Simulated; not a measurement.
Species: Cn19+. Configuration: [Hg] 5f(5/2: 6, 7/2: 6) 6p(1/2: 1, 3/2: 0) (not the ground configuration). Method: Dirac Kohn-Sham, PBE, spin-unpolarised, spherical densities, finite nucleus; Fermi nuclear charge, rms radius 6.07 fm (estimated from 0.836 A^(1/3) + 0.57 fm); computed with a radial shooting solver on a logarithmic mesh with Libxc functionals.

Normalised radial functions P(r) = r R(r) (large component), r in bohr:

r           6s1/2    6p3/2
0.002097   0.2123   0.0143
0.002797   0.2196   0.0232
0.003701   0.2142   0.0366
0.004897   0.1903   0.0568
0.006479   0.1411   0.0861
0.008573   0.0620   0.1263
0.01143   -0.0494   0.1786
0.01513   -0.1724   0.2341
0.02002   -0.2761   0.2785
0.02649   -0.3061   0.2830
0.03505   -0.2056   0.2103
0.04637    0.0365   0.0368
0.06185    0.3270  -0.2099
0.08183    0.4206  -0.3789
0.1083     0.1365  -0.2885
0.1433    -0.3783   0.1051
0.1895    -0.5655   0.4924
0.2508    -0.0287   0.3748
0.3345     0.7256  -0.3092
0.4426     0.5874  -0.7445
0.5856    -0.4793  -0.2400
0.7748    -1.3054   0.7791
1.025     -1.1362   1.2379
1.356     -0.4931   0.8416
1.809     -0.0967   0.2669
2.394     -0.0078   0.0372
3.167     -0.0002   0.0018

6s1/2: eigenvalue -488.78 eV, 5 radial nodes at r = 0.0101, 0.0448, 0.117, 0.253, 0.523 bohr, <r> = 0.864 bohr, 90 % of the charge inside 1.20 bohr. 6p3/2 (empty): eigenvalue -383.67 eV, 4 radial nodes at r = 0.0485, 0.135, 0.298, 0.627 bohr, <r> = 1.04 bohr, 90 % of the charge inside 1.43 bohr.

Time and hardware: the run behind this took 0.15 s of wall time on one thread (processor not recorded).
